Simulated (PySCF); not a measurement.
Compound: C4H8FNO.
Z-matrix (Å and degrees, PBE0-D3(BJ)/def2-SVP geometry), rows numbered from 1:
```
C 
C   1  1.5181
C   2  1.5129  1  113.21
F   3  1.3880  2  110.17  1    61.06
C   3  1.5249  2  111.27  1  -176.00
N   5  1.3491  3  114.72  2  -122.05
O   5  1.2135  3  120.28  2    57.67
H   1  1.0997  2  111.08  3   179.38
H   1  1.1017  2  111.26  3    59.44
H   1  1.0999  2  110.99  3   -60.48
H   2  1.1007  1  111.63  3  -120.24
H   2  1.1035  1  110.66  3   121.32
H   3  1.1046  2  110.38  1   -57.29
H   6  1.0099  5  120.40  3    -0.59
H   6  1.0110  5  118.86  3  -179.92
```

Linear response at wB97X-D/def2-SVPD (PySCF, frozen core in the response, non-relativistic).

Static isotropic polarisability: 61.72 au (9.15 Å³), principal values 51.1, 62.6, 71.5 au.

Q: What is the polarisability at 1064 nm and at the sodium D line?

A: 62.13 au at 1064 nm (+0.7 %), 63.08 au at 589.3 nm (+2.2 %). The rise at 589.3 nm is 3.34 times that at 1064 nm; a pure ω² law gives 3.26. The lowest singlet lies at 214 nm, shorter than both wavelengths.

Q: What is the isotropic C6 coefficient between two such molecules, C6 = (3/π)∫α(iω)² dω?

A: 1787 au (Eh·bohr⁶) by a ten-point quadrature over imaginary frequencies, which is 1070 eV·Å⁶ or 103 J·nm⁶/mol.

Q: Which effective excitation energy ω̄ makes London's formula C6 = (3/4)α²ω̄ exact here?

A: ω̄ = 4·C6/(3α²) = 0.625 Eh = 17.0 eV. A one-pole form α(ω) = α/(1 − ω²/ω̄²) fitted to the 1064 nm value gives 14.4 eV.

Q: What n − 1 at the D line would an ideal gas of it have at 273.15 K and 1 atm (2.6868 × 10¹⁹ cm⁻³), by n − 1 = 2π·N·α′?

A: 15.78 × 10⁻⁴, a formal value whether or not that pressure can be reached.

Q: What does −C6/R⁶ come to at R = 10 Å between centres?

A: -100 J/mol. This is the leading, orientation-averaged term; C8 and higher terms are left out.

Q: The lowest 6 singlets have (eV, f): 5.81, 0.001; 7.58, 0.057; 7.86, 0.019; 7.95, 0.182; 8.70, 0.026; 8.75, 0.026. What share of the static polarisability do they carry in the sum over states α = Σ f/ω²?

A: 3.60 au, 5.8 % of α; the largest term, 2.13 au, is that of the state at 7.95 eV. Their oscillator strengths add up to 0.31. Higher states carry the rest.

Q: What molar refraction at the D line follows from R = (4π/3)·N_A·α′, with α′ the polarisability volume?

A: α′ = 9.35 Å³ gives R = 23.58 cm³/mol, for isolated, non-vibrating species.

One conformer stands for the species.

wB97X-D is run here without its empirical dispersion term; that term would change no orbital, density or response property at a fixed geometry.

Run time: the TDDFT wB97X-D/def2-SVPD run behind this (15 atoms in its input) needed 86 s (wall time) on one thread (processor not recorded).
